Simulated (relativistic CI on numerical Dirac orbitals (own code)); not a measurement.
Radial Dirac CI calculation of Fl II.

Command:

```sh
python run_levels.py task.json out
```

Input:

```
atom Fl  Z=114  charge=1  electrons=113
nucleus A=290  rms_radius_fm=6.1036
hamiltonian dirac-coulomb  breit=on  qed=on  c_scale=1
orbitals kli  potential=per-configuration
slater_scale 1.2
correlation none
mixing on
grid step=0.0125 r_max=242.7
scf mixing=0.05 start=green max_iterations=150 tolerance=2e-08 node_fill=0.05
configurations
  [Rn] 5f14 6d10 7s2 7p
end
```

Output:

```
SCF 1: [Rn] 5f14 6d10 7s2 7p
 iter      energy (Ha)   residual   last orbital (Ha)
    1    -49663.962631   3.22e+00     -0.72694
    2    -49671.991450   3.01e+00     -0.68228
    3    -49711.880876   8.79e-01     -0.40139
    4    -49711.229042   8.52e-01     -0.38966
    5    -49715.338276   3.17e-01     -0.44585
    6    -49715.471191   1.88e-01     -0.43651
    7    -49715.521953   6.77e-02     -0.41462
    8    -49715.539714   3.03e-02     -0.41705
    9    -49715.549978   8.10e-03     -0.42036
   10    -49715.549243   4.06e-03     -0.42003
   11    -49715.548822   2.12e-04     -0.41915
   12    -49715.548799   1.08e-04     -0.41915
   13    -49715.548793   2.05e-05     -0.41911
   14    -49715.548790   2.54e-06     -0.41911
   15    -49715.548790   2.58e-06     -0.41911
   16    -49715.548790   1.13e-07     -0.41911
   17    -49715.548790   3.51e-08     -0.41911
   18    -49715.548790   3.80e-08     -0.41911
   19    -49715.548790   3.52e-08     -0.41911
   20    -49715.548790   2.74e-08     -0.41911
   21    -49715.548790   5.60e-09     -0.41911
orbital energies (Ha): 6s -6.2582  6p1/2 -4.7481  6p3/2 -2.8359  6d3/2 -1.0986  6d5/2 -0.9408  7s -0.9308  7p1/2 -0.6009  7p3/2 -0.4191
configuration averages (Ha): Dirac-Coulomb, Breit, QED
  7p                          -49715.548790   85.676060   60.742567
levels: no., configuration, term, J, E (cm-1), weight
   1 7p                     2P*  1/2              0.0  1.00
   2 7p                     2P*  3/2          43050.8  1.00
lowest total energy -49569.260932 Ha
end: converged
```

Against the reference input this run has: Slater scale 1.2, end of the grid at 242.7 bohr, SCF mixing 0.05. The reference run ends at -49569.260932 Ha with Breit and QED terms. The change (Slater scale 1.2, end of the grid at 242.7 bohr, SCF mixing 0.05) leaves the energy and the levels as they were.

With so few configurations and no correlation, terms lie too far apart (by 10 to 50 % or more near neutrality), their order can be wrong, and levels of other configurations are missing.
